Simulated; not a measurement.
Geometry optimisation, DFT r2SCAN-D3(BJ), scalar-relativistic, plane waves, PAW.

Input:

```yaml
accuracy: low
crystal:
  lattice:
    - [7.418071, 0.0, 0.0]
    - [0.0, 7.418071, 0.0]
    - [0.0, 0.0, 7.418071]
  atoms:
    - { symbol: O, position: [0.90252, 0.5540344, 0.0489635] }
    - { symbol: H, position: [0.7970531, 0.5041735, -0.0096771] }
    - { symbol: H, position: [1.0005832, 0.4787779, 0.0069142] }
    - { symbol: O, position: [0.4390033, 0.5182282, 0.6691227] }
    - { symbol: H, position: [0.4422312, 0.6435768, 0.6327169] }
    - { symbol: H, position: [0.4366283, 0.4526093, 0.5562661] }
    - { symbol: O, position: [0.335686, 0.8972422, 0.3916879] }
    - { symbol: H, position: [0.3247448, 0.8385374, 0.5078004] }
    - { symbol: H, position: [0.4568727, 0.8680538, 0.3528303] }
    - { symbol: O, position: [0.5732017, 0.0727129, 0.9337782] }
    - { symbol: H, position: [0.5444141, -0.0384151, 0.8715696] }
    - { symbol: H, position: [0.6888914, 0.1075619, 0.8842857] }
    - { symbol: O, position: [0.2223043, 0.1199088, 0.0955812] }
    - { symbol: H, position: [0.1785586, 0.1306115, -0.0269743] }
    - { symbol: H, position: [0.3521716, 0.1162932, 0.0825621] }
    - { symbol: O, position: [0.780445, 0.3663006, 0.4884897] }
    - { symbol: H, position: [0.7354973, 0.3972949, 0.6070947] }
    - { symbol: H, position: [0.8773983, 0.4513746, 0.4682271] }
    - { symbol: O, position: [0.7685897, 0.7365142, 0.3491818] }
    - { symbol: H, position: [0.6717749, 0.7148699, 0.2642906] }
    - { symbol: H, position: [0.8670489, 0.6635834, 0.3040713] }
    - { symbol: O, position: [0.0660561, 0.8812454, 0.7347052] }
    - { symbol: H, position: [0.007905, 0.8901214, 0.6181387] }
    - { symbol: H, position: [0.1926942, 0.898887, 0.7082544] }
    - { symbol: S, position: [0.4183858, 0.453359, 0.2158089] }
    - { symbol: O, position: [0.221464, 0.453052, 0.1866411] }
    - { symbol: O, position: [0.5074967, 0.2921028, 0.2912062] }
basis:
  ecutwfc: 500.0
kpoints:
  mp_grid: { grid: [1, 1, 1] }
hamiltonian:
  xc: r2scan
  dispersion: d3bj
scf:
  occupations: { method: fermi_dirac, width: 0.05 }
  lower_state_search: "off"
relax:
  f_tol: 0.3
  max_steps: 15
  adjacent_minimum: "off"
```

Command:

```bash
$ dft run input.yaml --threads 1 --pin off --max-ram 3072MiB --backend cpu --events-out ev --progress --plain --runs-dir out
```

**Question.** Where does it end, and by what steps?

**Answer.** It did not converge within its limit. Limits of this set-up: coarse k mesh, low accuracy level. After 14 steps the energy has fallen by 3.459 eV; O16 moved furthest, 1.99 Å.

| step | energy less start (eV) | largest force component (eV/Å) | accepted |
| --- | --- | --- | --- |
| 0 | 0.0000 | 2.497 | yes |
| 1 | -0.5559 | 2.670 | yes |
| 2 | -0.8289 | 2.905 | yes |
| 3 | -1.2155 | 2.604 | yes |
| 4 | -1.6080 | 2.547 | yes |
| 5 | -1.9657 | 1.736 | yes |
| 6 | -2.2007 | 1.460 | yes |
| 7 | -2.4337 | 1.197 | yes |
| 8 | -2.6181 | 0.875 | yes |
| 9 | -2.7950 | 1.406 | yes |
| 10 | -2.9600 | 0.891 | yes |
| 11 | -3.0933 | 0.725 | yes |
| 12 | -3.2401 | 0.627 | yes |
| 13 | -3.3593 | 0.902 | yes |
| 14 | -3.4592 | 0.876 | yes |

```xyz
27
Lattice="7.4181 0.0000 0.0000 0.0000 7.4181 0.0000 0.0000 0.0000 7.4181" Properties=species:S:1:pos:R:3
O 6.315 4.218 0.475
H 6.142 3.607 -0.259
H 7.264 4.134 0.630
O 4.101 3.990 4.875
H 4.647 4.441 4.187
H 3.429 3.528 4.362
O 3.213 6.635 2.861
H 2.467 6.440 3.454
H 3.203 7.614 2.774
O 4.004 0.169 6.197
H 4.249 -0.758 6.079
H 4.782 0.685 5.929
O 1.946 0.936 0.381
H 1.188 1.042 -0.212
H 2.672 0.578 -0.187
O 5.953 2.179 5.533
H 5.207 2.799 5.299
H 6.488 2.195 4.726
O 5.588 5.351 3.040
H 4.802 5.928 2.915
H 5.751 4.948 2.171
O 0.740 6.599 4.445
H -0.081 6.255 4.032
H 0.667 7.558 4.328
S 2.817 2.905 1.310
O 1.588 3.646 1.475
O 3.302 2.246 2.510
```

Time of the run: 4.3 min on 1 thread of Arm Neoverse V2, on a shared host, peak memory 0.82 GiB.
